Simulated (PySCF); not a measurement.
SMILES CC(C)O[SiH2]O (GFN2-xTB optimised geometry):

```
16

Si     0.647    -1.710     0.000
O      2.265    -1.710     0.000
O      0.239    -0.141     0.000
C     -1.031     0.452     0.054
C     -1.772     0.265    -1.267
C     -0.845     1.931     0.381
H      0.264    -2.419    -1.216
H      0.119    -2.361     1.202
H      2.736    -0.945     0.322
H     -1.610    -0.028     0.857
H     -2.736     0.765    -1.230
H     -1.183     0.685    -2.079
H     -1.927    -0.793    -1.460
H     -0.297     2.039     1.313
H     -0.279     2.414    -0.412
H     -1.811     2.419     0.479
```

Level of theory: B3LYP/def2-TZVP run with PySCF 2.14.0.

Task: What are the frontier orbital energies and the dipole moment?

Result: HOMO-2 -8.53 eV, HOMO-1 -8.49 eV, HOMO -7.83 eV, LUMO 0.33 eV, LUMO+1 0.75 eV; dipole moment 1.96 D.

On the same geometry PBE/def2-TZVP (PySCF) gives HOMO-2 -7.23 eV, HOMO-1 -7.16 eV, HOMO -6.55 eV, LUMO -0.27 eV, LUMO+1 0.23 eV; dipole moment 1.89 D.

Meta-Löwdin charges at B3LYP/def2-TZVP: Si1 1.13, O2 -0.77, O3 -0.64, C4 0.16, C5 -0.34, C6 -0.33, H7 -0.15, H8 -0.17, H9 0.36, H10 0.08, H11 0.11, H12 0.11, H13 0.11, H14 0.11, H15 0.11, H16 0.11.
